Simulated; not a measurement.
C2H7FOSi (SMILES C[Si@H](O)CF) moved off its minimum; all values from the program, cores frozen in correlated methods.
(charge 0, multiplicity 1)
```xyz
12

C      2.01297    -0.24120    -0.43104
Si     0.23731     0.14433    -0.41832
O      0.20571     1.74626     0.10338
C     -0.76522    -0.92235     0.65060
F     -1.99149    -0.45021     0.88856
H      2.45423    -0.40001     0.45044
H      2.20823    -1.44898    -0.79471
H      2.50346     0.30638    -1.17145
H     -0.39290    -0.14491    -1.66764
H     -0.83645     2.00842     0.20027
H     -0.83176    -2.13141     0.35569
H     -0.29260    -0.94564     1.78673
```

Forces at wB97M-V/def2-TZVPP (eV/Å):

```tsv
atom	Fx	Fy	Fz
C1	-1.438	-5.097	-3.350
Si2	0.773	1.162	0.075
O3	-4.519	0.096	-0.026
C4	2.182	-4.534	4.053
F5	-2.445	0.885	-0.323
H6	1.909	0.612	3.580
H7	-1.005	3.116	0.404
H8	1.168	1.084	-0.717
H9	-0.296	0.377	-1.241
H10	3.959	-0.694	-0.259
H11	0.248	3.180	0.476
H12	-0.536	-0.188	-2.672
```

### Question
Give the forces (eV/Å), the total energy and the dipole at CCSD(T)/aug-cc-pV(T+d)Z.

### Answer

| atom | Fx | Fy | Fz |
|---|---|---|---|
| C1 | -1.379 | -5.044 | -3.344 |
| Si2 | 0.694 | 1.221 | -0.038 |
| O3 | -4.357 | 0.186 | 0.006 |
| C4 | 2.224 | -4.632 | 4.088 |
| F5 | -2.635 | 0.941 | -0.283 |
| H6 | 1.977 | 0.613 | 3.690 |
| H7 | -0.996 | 2.983 | 0.354 |
| H8 | 1.237 | 1.141 | -0.784 |
| H9 | -0.321 | 0.361 | -1.310 |
| H10 | 3.825 | -0.669 | -0.255 |
| H11 | 0.237 | 3.098 | 0.455 |
| H12 | -0.505 | -0.198 | -2.579 |
Energy -544.2110 hartree, dipole 1.14 D.
